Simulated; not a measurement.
Computed with an electronic-structure code on PBE0-D4/def2-TZVP structures; ΔE is electronic, products minus reactants. CCSD(T)/CBS adds triple-zeta CCSD(T) − MP2 to the extrapolated MP2 energy (def2 sets, frozen cores). Functionals use def2-TZVPP. B3LYP here is the variant with VWN-RPA as its local correlation; programs differ in this. Each species was taken in one conformer, which may not be the lowest.

Reaction (formal exchange of groups at the Si–Si bond): `N[SiH]([SiH3])CCl` + `CCO` → `N[SiH2]CCl` + `CCO[SiH3]`

```
          level  ΔE (kJ/mol)  difference from CCSD(T)/CBS
         PBE-D4        -68.2                         24.3
       B3LYP-D4        -92.2                          0.3
        ωB97M-V        -95.6                         -3.1
         B2PLYP        -99.6                         -7.1
            PBE        -70.9                         21.6
           PBE0        -77.6                         14.9
          B3LYP        -96.5                         -4.0
CCSD/def2-TZVPP        -96.5                         -4.0
  HF/def2-QZVPP       -121.6                        -29.1
  MP2/CBS(def2)        -99.8                         -7.3
    CCSD(T)/CBS        -92.5                            0
```

Largest T1 diagnostic among the species: 0.011.

The D4 term adds +4.4 kJ/mol with B3LYP and +2.6 kJ/mol with PBE0; it sums over pairs of atoms, weighted by their polarisabilities, and B3LYP, whose exchange is more repulsive, gets the larger term. In def2-TZVPP, CCSD(T) changes the Hartree–Fock value by +26.6 kJ/mol (the triples alone add +3.4 kJ/mol) and MP2 changes it by +19.2 kJ/mol.

CCSD(T)/CBS has its own doubt, a few kJ/mol and more with outer-core shells, so smaller differences from it don't rank the levels.

Wall times of runs on species here (9 to 13 atoms): PBE-D4/def2-TZVPP single point (4 runs), 1.6 to 2.3 s each; B97M-V/def2-TZVPP single point (3 runs), 5.5 to 8.5 s each; MP2/def2-QZVPP single point (4 runs), 14 to 20 s each; PBE0-D4/def2-TZVP vibrational analysis (3 runs), 63 s to 2 min each. They ran on 2 to 4 threads of various AMD EPYC, Arm Neoverse and Intel Xeon processors (where recorded). Some hosts were shared with other jobs. The program was a development build.
